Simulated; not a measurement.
`[GeH3][CH2][GeH3]` + `CO[Si](F)(Cl)Cl` → `F[Si](Cl)(Cl)[O][GeH3]` + `C[CH2][GeH3]`  (redistribution)

Computed with an electronic-structure code on PBE0-D4/def2-TZVP structures; ΔE is electronic, products minus reactants. CCSD(T)/CBS adds triple-zeta CCSD(T) − MP2 to the extrapolated MP2 energy (def2 sets, frozen cores). DFT in def2-TZVPP. For Ge outer-core shells are correlated without core-valence functions, which leaves a few kJ/mol of doubt a bond. Scalar relativity is left out up to krypton. Each species was taken in one conformer, which may not be the lowest.

```csv
level,ΔE (kJ/mol),difference from CCSD(T)/CBS
revPBE-D4,-93.2,5.1
r2SCAN-D4,-98.1,0.2
r2SCANh-D4,-98.5,-0.2
revPBE,-91.7,6.6
r2SCAN,-97.9,0.4
BHLYP,-102.6,-4.3
HF/def2-SVP,-102.5,-4.2
MP2/def2-SVP,-102.6,-4.3
HF/CBS(def2),-110.3,-12.0
MP2/CBS(def2),-101.9,-3.6
CCSD(T)/CBS,-98.3,0
```

(1) What do rigid-rotor, harmonic-oscillator terms from PBE0-D4/def2-TZVP frequencies (298.15 K, 1 bar) make of the CCSD(T)/CBS value? (Best estimate.)

Largest T1 diagnostic among the species: 0.011.

Answers

(1) Computed: ΔZPE = +1.6 kJ/mol, ΔH = -97.1 kJ/mol, ΔS = 11 J/(mol·K), ΔG = -100.3 kJ/mol. Modes under 50 cm⁻¹ make the entropy rough.

From BLYP to BHLYP (50 % exact exchange), in def2-TZVPP and without D4, ΔE moves by −6.8 kJ/mol. Leaving LDA and LC-ωPBE aside and taking each functional with its dispersion term where it has one, the values, not all of them listed here, spread over 11.8 kJ/mol, from BHLYP-D4 to PBE-D4. In def2-TZVPP, CCSD(T) changes the Hartree–Fock value by +10.3 kJ/mol (the triples alone add +1.4 kJ/mol) and MP2 changes it by +6.7 kJ/mol.

CCSD(T)/CBS has its own doubt, a few kJ/mol and more with outer-core shells, so smaller differences from it don't rank the levels.

Wall-clock times of runs on species here (9 to 11 atoms): revPBE-D4/def2-TZVPP single point (4 runs), 1.4 to 2.3 s each on 3 to 4 threads, plus one NVIDIA H100 GPU for one of the runs; PBE0-D4/def2-TZVP vibrational analysis (4 runs), 34 s to 2.4 min each on 3 to 4 threads, plus one NVIDIA H100 GPU for one of the runs. The processor was Arm Neoverse V2 (where recorded). Some hosts and some GPUs were shared, and the program was a development build.
